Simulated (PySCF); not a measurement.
In(H)2(F)(OH2) (FH4InO), SMILES O.[F][InH2] (of its parts, which are bonded in the computed structure), neutral, multiplicity 1. Atoms are numbered in the order given.

```xyz
7

In     0.3104    -0.3812    -0.0462
H      0.4984    -1.2302     1.4324
H      1.1475    -0.1747    -1.5368
F     -1.6603     0.1202    -0.3154
O     -0.1280     1.8597     0.6120
H     -1.0338     1.5683     0.3141
H      0.1425     2.5557    -0.0043
```
Charge 0, spin multiplicity 1.

The structure is a stationary point at B3LYP-D3(BJ)/def2-SVP. The def2 effective core potentials stand for the cores of In; spin–orbit coupling is left out.

All values below come from B3LYP-D3(BJ)/def2-SVP in PySCF.

Frequencies are harmonic and unscaled.

Q: Estimate the vibrational spectrum. (The exact figures need the calculation; the answer reports its results.)

A: 
| mode | ν (cm⁻¹) | IR (km/mol) | moving atoms (share of kinetic energy) |
|---|---|---|---|
| 1 | 236 | 51.7 | F 41 %, O 34 %, In 15 %, H 10 % |
| 2 | 262 | 6.4 | O 73 %, F 12 %, H 8 % |
| 3 | 286 | 18.2 | H 93 % |
| 4 | 402 | 92.6 | H 91 % |
| 5 | 411 | 39.3 | H 95 % |
| 6 | 516 | 111.4 | F 75 %, In 12 %, H 8 % |
| 7 | 556 | 139.2 | H 89 % |
| 8 | 582 | 105.3 | H 93 % |
| 9 | 594 | 96.4 | H 93 % |
| 10 | 938 | 241.9 | H 94 % |
| 11 | 1622 | 60.0 | H 94 % |
| 12 | 1806 | 90.7 | H 100 % |
| 13 | 1832 | 204.2 | H 99 % |
| 14 | 3316 | 295.3 | H 94 % |
| 15 | 3833 | 90.4 | H 94 % |
